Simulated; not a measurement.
All-electron atom: Ce+ in [Kr] 4d10 4f1 5s1.5 5p6 5d2 5f0.5 (fractional occupations, a model configuration). Method: scalar-relativistic Kohn-Sham, SCAN, spin-unpolarised, spherical densities, finite nucleus; meta-GGA in the generalised Kohn-Sham scheme; Fermi nuclear charge, rms radius 4.8771 fm; computed with a radial shooting solver on a logarithmic mesh with Libxc functionals.

X-ray form factor f0, the Fourier transform of the density (f0(0) = 57):

| sin(theta)/lambda (1/angstrom) | f0 (electrons) |
|---|---|
| 0.05 | 55.561 |
| 0.1 | 53.013 |
| 0.15 | 49.699 |
| 0.2 | 46.213 |
| 0.25 | 42.930 |
| 0.3 | 39.992 |
| 0.4 | 35.122 |
| 0.5 | 31.189 |
| 0.6 | 27.821 |
| 0.8 | 22.456 |
| 1 | 18.853 |
| 1.25 | 15.968 |
| 1.5 | 13.748 |
| 2 | 9.837 |

The calculation behind this needed 0.13 s (wall time) on one thread (processor not recorded).
